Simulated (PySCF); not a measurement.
Compound: AlBr₄ (charge -1).
Atom-mapped SMILES: `[Br:1][Al-:2]([Br:3])([Br:4])[Br:5]`

The closed-shell ground state was solved at several levels (PySCF, density fitting, gas phase). Geometry: PBE0-D3(BJ)/def2-SVP; no solvent, vibrations or thermal averaging. The geometry's basis has no diffuse functions, a weakness for an anion. Relativistic effects, spin–orbit coupling among them, are left out although an element past zinc is present. No diffuse functions stand in pcSseg-1 and pcSseg-2, which bears on an anion's orbital energies.

| level | basis functions | HOMO (eV) | LUMO (eV) | gap (eV) |
| --- | --- | --- | --- | --- |
| PBE0/pcSseg-1 | 188 | -3.90 | 4.22 | 8.12 |
| KT2/pcSseg-2 | 295 | -2.85 | 2.74 | 5.59 |

Estimate the row for CAM-B3LYP/def2-SVPD, a basis of 188 functions; the other rows only guide the guess.

HOMO -5.36 eV, LUMO 3.30 eV, gap 8.66 eV.

Over all these levels, which gives the widest orbital gap and which the narrowest?

CAM-B3LYP/def2-SVPD (range-separated hybrid) has the widest, 8.66 eV, and KT2/pcSseg-2 (GGA) the narrowest, 5.59 eV. Functional and basis both differ between the two, so the spread mixes both effects.

Wall-clock times with 5 atoms in the input: PBE0/pcSseg-1 NMR shielding, 28 s; TDDFT CAM-B3LYP/def2-SVPD, 53 s; KT2/pcSseg-2 NMR shielding, 74 s. They ran on one thread (processor not recorded). The times give a sense of scale, and aren't a controlled comparison.
